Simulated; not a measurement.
The numbers below are computed, except where a source is named.
Spin polarisation of the 5d5 shell in the osmium ion Os3+. Start: [Xe] 4f14 5d(up 2.5, down 2.5); electrons of 5d are moved from spin down to spin up, other shells keep equal spins. Level of theory: scalar-relativistic Kohn-Sham, PBE, spin-polarised, spherical densities, finite nucleus; Fermi nuclear charge, rms radius of each element as measured or else 0.836 A^(1/3) + 0.57 fm (a radial shooting solver on a logarithmic mesh with Libxc functionals). Estimate the energy gained and the exchange splitting at a moment of 5 Bohr magnetons.

Answer. At moment 5 the spin-polarisation energy is -4.854 eV and the 5d exchange splitting 3.954 eV, that is 0.791 eV per Bohr magneton; E = -I m^2/4 would give I = 0.777 eV.

Timing: two timed runs behind this needed 0.27 s of wall time each, on one thread (processor not recorded).
